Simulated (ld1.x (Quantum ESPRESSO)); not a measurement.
## Logarithmic derivatives: gallium (Ga), PAW

ld1.x (Quantum ESPRESSO) 7.5 input, shortened:

```
&input
   title='Ga', zed=31., rel=1, dft='PBE', iswitch=3,
   config='[Ar] 3d10 4s2 4p1'
 /
 &inputp
   pseudotype=3, lpaw=.true., tm=.true., lloc=-1, rcloc=2.40,
   nlcc=.false.,
   which_augfun='BESSEL', rmatch_augfun=1.05
 /
6
4S  1  0   2.00   0.00  1.40  1.80  0.0
4S  1  0   0.00  -0.15  1.40  1.80  0.0
4P  2  1   1.00   0.00  2.15  2.70  0.0
4P  2  1   0.00   0.45  2.15  2.70  0.0
3D  3  2  10.00   0.00  0.95  1.35  0.0
3D  3  2   0.00  -0.65  0.95  1.35  0.0
 &test
   configts(1)='3d10 4s2 4p1'
 /
```

The phase is arctan(r·u′/u) with u = r·R(r), unwrapped; energies in Ry, scanned from -3 to 5 Ry. A pole is an energy at which the radial function vanishes at the test radius. The pseudo phase is shifted by a multiple of π to meet the all-electron one at the reference energy, and phase errors are pseudo minus all-electron; the curves can meet again beyond the range given. Levels narrower than the energy grid can be missing from the lists of poles.

```tsv
channel	radius (bohr)	reference energy (Ry)	poles, all-electron	poles, pseudo	unbroken range about the reference energy with phases within 0.05 rad	phase error 1 Ry above the reference energy (rad)
s	2.96	-0.66	-0.03	-0.03	the whole range	-0.000
p	2.96	-0.19	0.91	0.91	below 2.8	-0.000
d	2.96	-1.41	-1.39, 2.58	-1.39, 2.60	below 4.3	+0.000
```

Phases in the p channel:

```csv
E (Ry),all-electron,pseudo
-3.00,1.359,1.359
-2.76,1.348,1.348
-2.52,1.335,1.335
-2.28,1.319,1.319
-2.04,1.300,1.300
-1.80,1.276,1.276
-1.56,1.245,1.245
-1.32,1.201,1.201
-1.08,1.136,1.136
-0.84,1.028,1.028
-0.60,0.817,0.817
-0.36,0.310,0.310
-0.12,-0.594,-0.594
0.12,-1.135,-1.135
0.36,-1.362,-1.362
0.60,-1.480,-1.480
0.84,-1.554,-1.554
1.08,-1.609,-1.610
1.32,-1.656,-1.656
1.56,-1.699,-1.700
1.80,-1.744,-1.745
2.04,-1.795,-1.798
2.28,-1.861,-1.867
2.52,-1.953,-1.967
2.76,-2.103,-2.138
3.00,-2.385,-2.487
3.24,-2.954,-3.196
3.48,-3.675,-3.892
3.72,-4.100,-4.230
3.96,-4.308,-4.395
4.20,-4.423,-4.491
4.44,-4.497,-4.553
4.68,-4.547,-4.598
4.92,-4.585,-4.634
```

The run behind this took 2.1 s on one thread (processor not recorded).
